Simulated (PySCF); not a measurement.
Predicted microwave data (PBE0/def2-SVPD in PySCF (dipole) on a GFN2-xTB geometry, gas phase) for one isomer of C7H10O:

| Quantity | Value |
| --- | --- |
| Rotational constants | A = 4898, B = 1380, C = 1153 MHz |
| Dipole components | \|μa\| = 0.61 D, \|μb\| = 0.76 D, \|μc\| = 0.33 D |
| Inertial defect | -30.92 u·Å² |
| κ | -0.88 |

Question: Which structure is it? (One computed conformer of each.)
A. `[CH2:1]=[CH:2][C@H:3]1[CH:4]=[CH:5][O:6][CH2:7][CH2:8]1` with C1–C2–C3–C4 121°, C2–C3–C4–C5 137°, C4–C5–O6–C7 10°, C5–O6–C7–C8 -42°, O6–C7–C8–C3 62°
B. `[CH3:1][O:2][C:3]1=[CH:4][CH:5]=[CH:6][CH2:7][CH2:8]1` with C1–O2–C3–C4 1°, C3–C4–C5–C6 14°, C5–C6–C7–C8 -32°, C6–C7–C8–C3 45°, O2–C3–C8–C7 150°
C. `[CH:1]#[C:2][CH2:3][C:4](=[O:5])[CH:6]([CH3:7])[CH3:8]` with C2–C3–C4–O5 -119°, C3–C4–C6–C7 101°
D. `[CH2:1]=[CH:2]/[CH:3]=[CH:4]\[CH:5]=[CH:6]\[CH2:7][OH:8]` with C1–C2–C3–C4 179°, C3–C4–C5–C6 179°, C5–C6–C7–O8 -9°, C6–C7–O8–H -56°

Answer: A. It is C=C[C@H]1C=COCC1, an asymmetric top, point group C1. The candidates at the same level (rigid rotor, commonest isotopes):

```
          SMILES  A (MHz)  B (MHz)  C (MHz)  μa (D)  μb (D)  μc (D)  Δ (u·Å²)  point group                        rotor
  C=C/C=C\C=C\CO     5021    786.3    684.8    0.10    1.12    0.92     -5.40            –  near-prolate asymmetric top
C=C[C@H]1C=COCC1     4898     1380     1153    0.61    0.76    0.33    -30.92           C1               asymmetric top
  C#CCC(=O)C(C)C     2940     1393     1257    0.48    1.68    1.90   -132.66           C1               asymmetric top
    COC1=CC=CCC1     4558     1503     1176    0.78    0.31    0.15    -17.52           C1               asymmetric top
```

`C=C/C=C\C=C\CO` has B 43 % too low; `C#CCC(=O)C(C)C` has A 40 % too low; `COC1=CC=CCC1` has B 9 % too high. No structure here is proved a minimum.

Run times: 4 timed runs behind this (TDDFT PBE0/def2-SVPD; inputs of 18 atoms) took 56 s to 1.9 min of wall time each, on one thread of Arm Neoverse V2 (where recorded). Some hosts were shared with other jobs.
